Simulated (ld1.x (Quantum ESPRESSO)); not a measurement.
**Pseudopotential generation for mendelevium (Md): PAW, BLYP, scalar-relativistic.**

| Quantity | Value |
| --- | --- |
| Element | Md (Z = 101) |
| Generator | ld1.x (Quantum ESPRESSO) 7.5 |
| Type | PAW |
| Functional | BLYP |
| Relativity | scalar-relativistic |
| Frozen core | [Xe] 4f14 |
| Valence charge | 33 |
| Reference configuration | 5d10 5f13 6s2 6p6 6d0 7s2 7p0 |
| Partial waves | 6s (bound): rcut 1.60, rcutus 1.85 bohr; 7s (bound): rcut 1.60, rcutus 1.85 bohr; 6p (bound): rcut 2.20, rcutus 2.60 bohr; 7p (bound, empty): rcut 2.20, rcutus 2.60 bohr; 5d (bound): rcut 0.95, rcutus 1.15 bohr; 6d (bound, empty): rcut 0.95, rcutus 1.15 bohr; 5f (bound): rcut 1.00, rcutus 1.10 bohr; 5f channel at 4.25 Ry: rcut 1.00, rcutus 1.10 bohr |
| Local potential | all-electron potential smoothed inside 1.50 bohr (lloc = -1) |
| Core correction | Bessel-smoothed model core inside 0.65 bohr |
| Augmentation charge | PSQ, radius 1.00 bohr |

All-electron outer shells of the reference configuration (BLYP, scalar-relativistic, ld1.x):

```json
{"shell": "5s", "level (eV)": "-455.22", "outermost node (bohr)": "0.32", "outermost maximum (bohr)": "0.53"}
{"shell": "5p", "level (eV)": "-291.94", "outermost node (bohr)": "0.35", "outermost maximum (bohr)": "0.60"}
{"shell": "5d", "level (eV)": "-141.23", "outermost node (bohr)": "0.37", "outermost maximum (bohr)": "0.67"}
{"shell": "6s", "level (eV)": "-61.81", "outermost node (bohr)": "0.65", "outermost maximum (bohr)": "1.12"}
{"shell": "6p", "level (eV)": "-25.05", "outermost node (bohr)": "0.75", "outermost maximum (bohr)": "1.38"}
{"shell": "5f", "level (eV)": "-5.14", "outermost node (bohr)": "0.36", "outermost maximum (bohr)": "0.81"}
{"shell": "7s", "level (eV)": "-4.02", "outermost node (bohr)": "1.47", "outermost maximum (bohr)": "3.11"}
{"shell": "7p", "level (eV)": "-0.74", "outermost node (bohr)": "1.97", "outermost maximum (bohr)": "5.19"}
{"shell": "6d", "level (eV)": "-0.29", "outermost node (bohr)": "0.89", "outermost maximum (bohr)": "2.48"}
```

(1) Is the overlap operator S = 1 + Σ q|β⟩⟨β| positive definite (Bessel basis up to 400 Ry)?

## Answers

(1) No: its lowest eigenvalue is -0.297, in the p channel, so the generalised eigenproblem breaks down once the basis is large enough.

Its largest configuration-test error is -14 meV (5d10 5f13 6s2 6p6 6d0 7s0 7p0). Test run stopped at test 3 of 7 (negative rho).

The ghost test of this file was not conclusive. Its overlap operator is not positive definite in a basis up to 400 Ry (lowest eigenvalue p -0.30), so the file is unfit for use: the generalised eigenproblem breaks down once the basis is large enough, and its test numbers describe a broken file.

Time and hardware: the calculation behind this needed 1.9 s of wall time on one thread (processor not recorded).
